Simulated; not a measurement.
Sg, configuration [Hg] 5f14 6p5 6d4 7s2 7d1 (not the ground configuration). Method: Dirac Kohn-Sham, PBE, spin-unpolarised, spherical densities, point nucleus; open shells are shared between the two j in proportion to 2j + 1; computed with a radial shooting solver on a logarithmic mesh with Libxc functionals.

Normalised radial functions P(r) = r R(r) (large component), r in bohr:

r	5f7/2	7p3/2
0.00115	0.0000	0.0008
0.001371	0.0000	0.0012
0.001648	0.0000	0.0016
0.001965	0.0000	0.0022
0.002343	0.0000	0.0030
0.002794	0.0000	0.0040
0.003332	0.0000	0.0054
0.004005	0.0000	0.0072
0.004776	0.0000	0.0096
0.005695	0.0000	0.0126
0.006791	0.0001	0.0164
0.008162	0.0002	0.0213
0.009733	0.0003	0.0269
0.01161	0.0006	0.0333
0.01384	0.0010	0.0403
0.0165	0.0019	0.0473
0.01984	0.0037	0.0536
0.02365	0.0067	0.0573
0.02821	0.0120	0.0569
0.03363	0.0211	0.0504
0.04043	0.0370	0.0352
0.04821	0.0618	0.0124
0.05749	0.0999	-0.0169
0.06855	0.1558	-0.0475
0.08174	0.2328	-0.0711
0.09825	0.3357	-0.0772
0.1172	0.4483	-0.0572
0.1397	0.5572	-0.0117
0.1666	0.6337	0.0470
0.2002	0.6389	0.0964
0.2388	0.5360	0.1045
0.2847	0.3096	0.0599
0.3395	-0.0263	-0.0254
0.4049	-0.4200	-0.1128
0.4866	-0.8075	-0.1537
0.5803	-1.0705	-0.1129
0.692	-1.1775	-0.0030
0.8251	-1.1293	0.1304
0.9918	-0.9584	0.2321
1.183	-0.7395	0.2484
1.41	-0.5188	0.1724
1.682	-0.3307	0.0219
2.005	-0.1909	-0.1653
2.41	-0.0957	-0.3527
2.874	-0.0436	-0.4835
3.427	-0.0171	-0.5418
4.087	-0.0056	-0.5251
4.912	-0.0014	-0.4456
5.858	-0.0003	-0.3361
6.985	0.0000	-0.2308
8.329	0.0000	-0.1413
9.932	0.0000	-0.0753
11.94	0.0000	-0.0325
14.24	0.0000	-0.0114
16.98	0.0000	-0.0030
20.24	0.0000	-0.0006
24.33	0.0000	-0.0001
29.01	0.0000	0.0000
34.6	0.0000	0.0000

5f7/2: eigenvalue -36.602 eV, 1 radial node at r = 0.335 bohr, <r> = 0.871 bohr, 90 % of the charge inside 1.35 bohr. 7p3/2 (empty): eigenvalue -3.809 eV, 5 radial nodes at r = 0.0521, 0.145, 0.324, 0.695, 1.72 bohr, <r> = 4.35 bohr, 90 % of the charge inside 6.52 bohr.

Time and hardware: the calculation behind this needed 0.38 s of wall time on one thread (processor not recorded).
